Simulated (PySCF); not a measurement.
C4H10N, SMILES CC(C)(C)[NH], multiplicity 2.

The structure is a stationary point at B3LYP-D3(BJ)/def2-SVP. The isomer is the one that the SMILES or the coordinates give; other isomers of the formula were not compared. The values are those of a single conformer.

These are PBE0/def2-TZVP (PySCF) values and carry that method's errors.

Isolated molecule, no solvent.

| Quantity | Value |
|---|---|
| total energy | -212.95483 hartree |
| point group | Cs |
| α spin, highest occupied and lowest empty level | -7.66 and 0.86 eV |
| β spin, highest occupied and lowest empty level | -7.56 and -2.11 eV |
| dipole moment | 0.393 e·Å |
| quadrupole, principal values (traceless, Buckingham form, about the centre of nuclear charge) | -5.46, 1.43, 4.03 D·Å |
| mean static polarisability | 58.3 bohr³ (8.63 Å³) |
| polarisability, principal values | 57.3, 57.5, 59.9 bohr³ |
| ⟨S²⟩ | 0.754 (pure state 0.75) |
